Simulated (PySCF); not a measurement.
Structure problem from calculated spectra and properties.

Formula: C5H6N2OS.

| Item | Value |
| --- | --- |
| 1H NMR | chemical shifts (computed TMS as zero) by class: 9.20 (1 H), 7.06 (1 H), 6.53 (1 H), 4.12 (3 H) ppm [GIAO PBE0/pcSseg-1] |
| NMR, other nuclei | isotropic shieldings of nuclei other than C and H, by class: -93 (1 N), -82 (1 N), 211 (1 O), -212 (1 S) ppm [GIAO PBE0/pcSseg-1] |
| Polarisability | 112.1 au [PBE0/def2-SVPD] |
| Rotational structure | rotational constants A, B, C: 2.283, 1.150, 0.769 GHz [GFN2-xTB] |
| Dipole | 4.58 D [PBE0/def2-SVPD] |
| 13C NMR | chemical shifts (computed TMS as zero) by class: 170.3 (1 C), 147.7 (1 C), 137.3 (1 C), 112.8 (1 C), 56.8 (1 C) ppm [GIAO PBE0/pcSseg-1] |

Electronic properties: PySCF, gas phase, density fitting. Levels stand in brackets. Geometry: GFN2-xTB, one conformer, isolated molecule. NMR classes are plain means over equivalent atoms (diastereotopic ones count apart unless rotation or inversion swaps them), as if these changed places fast.

Question: Give a SMILES that accounts for the data.

Answer: Numbering: `[CH3:1][O:2][c:3]1[cH:4][cH:5][cH:6][n+:7]([S-:8])[n:9]1`. Its formula, C5H6N2OS, gives 4 degrees of unsaturation: 1 ring and 3 π bonds in the structure found (Kekulé form). 5 carbons fall into 5 classes; from least to most shielded: aromatic carbon bearing oxygen [C3] (170.3 ppm), aromatic CH next to a ring nitrogen [C6] (147.7 ppm), aromatic CH carbon [C5] (137.3 ppm), aromatic CH carbon [C4] (112.8 ppm), methoxy carbon [C1] (56.8 ppm). Hydrogen classes from least to most shielded: 1 H on an aromatic CH next to a ring nitrogen, C6 (9.20 ppm), 1 H on an aromatic CH carbon, C5 (7.06 ppm), 1 H on an aromatic CH carbon, C4 (6.53 ppm), 3 H on a methoxy carbon, C1 (4.12 ppm). The other shieldings belong to: -93 ppm, ring nitrogen [N9]; -82 ppm, ring nitrogen [N7]; 211 ppm, aryl ether oxygen [O2]; -212 ppm, sulfur bonded to N [S8]. The optimised geometry has point group Cs and is an asymmetric top. Structure: `COc1ccc[n+]([S-])n1`. Computed isomers that give other values at the same levels: `CC(=O)c1nnc(C)s1` (13C chemical shifts (computed TMS as zero) by class: 196.1 (1 C), 175.9 (1 C), 175.8 (1 C), 30.5 (1 C), 19.2 (1 C) ppm); `CC(=S)c1nc(C)no1` (13C chemical shifts (computed TMS as zero) by class: 244.7 (1 C), 176.9 (1 C), 174.8 (1 C), 43.4 (1 C), 14.2 (1 C) ppm); `C[S@@](=O)c1ccnnc1` (13C chemical shifts (computed TMS as zero) by class: 161.8 (1 C), 157.1 (1 C), 150.2 (1 C), 123.6 (1 C), 52.0 (1 C) ppm). The assignments are read from this structure; whether some other isomer fits the data as well wasn't checked.

Conformer computed: `[CH3:1][O:2][c:3]1[cH:4][cH:5][cH:6][n+:7]([S-:8])[n:9]1`: C1–O2–C3–C4 180°.

Wall time of the runs with 15 atoms in the input: PBE0/pcSseg-1 NMR shielding (4 runs), 36 to 96 s each; TDDFT PBE0/def2-SVPD, 70 s. They ran on one thread of Intel Xeon at 2.7 GHz (where recorded). This isn't a like-for-like benchmark. Some hosts were shared, so the times are rough.
